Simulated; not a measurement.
# Energy profile

The step: C₂H₇AlS ([CH3][Al]([CH3])[SH]) + H₂ → C₂H₇Al ([CH3][AlH][CH3]) + H₂S (still joined by a long Al–S bond); bonds formed: Al1–H6, S2–H5; bonds broken: H5–H6; bonds weakened to dative contacts: Al1–S2 (atoms numbered as in the saddle structure below).

```
13
angstrom
Al -0.1061 -0.1506 -0.1729
S 1.7719 1.1961 -1.0242
C -1.3194 1.0019 0.8327
C 0.6579 -1.8611 0.3717
H 0.6059 0.5226 -1.7957
H -0.4249 -0.1244 -1.8434
H 1.0834 2.3483 -0.9644
H -0.8646 1.3176 1.7771
H -1.5911 1.9032 0.2766
H -2.2490 0.4797 1.0794
H 1.1848 -1.7677 1.3266
H -0.1195 -2.6209 0.5003
H 1.3706 -2.2447 -0.3638
```

Electronic energies by CCSD(T) at an estimated basis limit (MP2 extrapolated from triple and quadruple zeta, plus CCSD(T) − MP2 in triple zeta), on PBE0-D4/def2-TZVP structures; C₂H₉AlS, singlet; no counterpoise correction. Program: an electronic-structure code. Basis: def2-TZVPP and def2-QZVPP. Cores are frozen in the correlated methods. Extrapolation: Hartree–Fock as exp(−7.88 √X), correlation as X^−2.97.

(1) Give the profile in eV, counted from the separated reactants. (An estimate is asked for; the value comes from the calculation.)

T1 diagnostic: at most 0.011.

## Answers

(1) By the calculation:
| point | eV |
| --- | --- |
| separated: C₂H₇AlS (linked as [CH3][Al]([CH3])[SH]; Al1, S2, C3, C4, H7, H8, H9, H10, H11, H12, H13; singlet) + H₂ (H5, H6; singlet) | 0.000 |
| start structure | -0.053 |
| saddle | 1.166 |
| end structure | 0.647 |
| separated: C₂H₇Al (linked as [CH3][AlH][CH3]; Al1, C3, C4, H6, H8, H9, H10, H11, H12, H13; singlet) + H₂S (S2, H5, H7; singlet) | 1.142 |

For scale, one of the runs: CCSD(T)/def2-TZVPP, 272 basis functions, launched by `dft run in.yaml --threads 4 --pin off --events-out ev --progress --plain --max-ram 9574MiB`. Time: 2.2 min of wall clock on 4 CPU threads of an Arm Neoverse V2; the host was shared. Peak host memory: 6.8 GiB.
